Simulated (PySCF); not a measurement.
Two-component Hartree-Fock for Bk⁷³⁺ (berkelium, charge +73)

Start: [Ar] 3d6; 3d3/2 filled at m_j = -3/2, -1/2, +1/2, +3/2; 3d5/2 filled at m_j = +3/2, +5/2. Calculated with PySCF 2.14 in an uncontracted even-tempered set (15 s from 28 bohr⁻², ratio 2.8; 13 p from 36 bohr⁻², ratio 2.8; 8 d from 36 bohr⁻², ratio 2.8; 3 f from 120 bohr⁻², ratio 3): generalised Hartree-Fock with the X2C-1e Hamiltonian and a Gaussian nucleus; one run each with spin-orbit coupling (SO) switched off, then screened by Boettger's factors.

```
spinor shell  electrons  ε, spin-free (eV)  ε, screened SO (eV)  weight of nominal j (screened SO)  rms radius, screened SO (bohr)
       1s1/2          2          -138094.9            -137976.9                              1.000                          0.0140
       2s1/2          2           -30965.9             -30923.8                              1.000                          0.0568
       2p1/2          2           -26327.6             -30089.3                              1.000                          0.0473
       2p3/2          4           -26327.6             -25031.8                              1.000                          0.0573
       3s1/2          2           -11630.1             -11617.0                              1.000                           0.142
       3p1/2          2           -10306.7             -11279.9                              1.000                           0.134
       3p3/2          4           -10306.7              -9958.9                              1.000                           0.152
       3d3/2          4            -9365.7              -9506.2                              0.999                           0.129
       3d5/2          2            -9365.7              -9247.2                              0.999                           0.134
```

| quantity | spin-free | screened SO |
| --- | --- | --- |
| E (hartree) | -26272.46775 | -26404.01539 |
| M_J | 4 | 4 |
| ⟨J²⟩ | 20.000 | 20.001 |
| ⟨L²⟩ | 6.000 | 14.051 |
| ⟨S²⟩ | 6.000 | 2.758 |

Each row is a mean over spinors that exchange with the open shell spreads, by up to 52.182 eV (3p3/2).

Breit and QED terms are absent; they matter most for the inner s and p1/2 levels.

Densities and radii are taken from the X2C orbitals without a picture-change correction, which distorts them close to the nucleus.

Without spin-orbit coupling the j labels of p, d and f shells carry no meaning; the spin-free column gives the mean over the occupied spinors of each nl shell.

Cost: of two timed runs behind this, the shorter took 7.6 s of wall time and the longer 17 s, on one thread of Arm Neoverse N1. The hosts were shared with other jobs, which can slow a run. Work shared with other runs, such as the integrals, isn't counted.
